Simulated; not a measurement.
Input:

Input:
```yaml
crystal:
  periodic: [false, false, false]
  atoms:
    - {symbol: Al, position_ang: [0.00000000, 0.00000000, 0.00000000]}
    - {symbol: F, position_ang: [0.00000000, 0.00000000, 1.59180744]}
    - {symbol: F, position_ang: [-0.00000000, -0.00000000, -1.59180744]}
basis:
  gaussian:
    orbitals: def2-TZVPD
hamiltonian:
  xc: {name: HSE06}
total_charge: 1
output: {forces: true}
```

Question: Predict the final energy.

Answer: -441.68422 Eh (HSE06/def2-TZVPD). The basis has 123 functions.
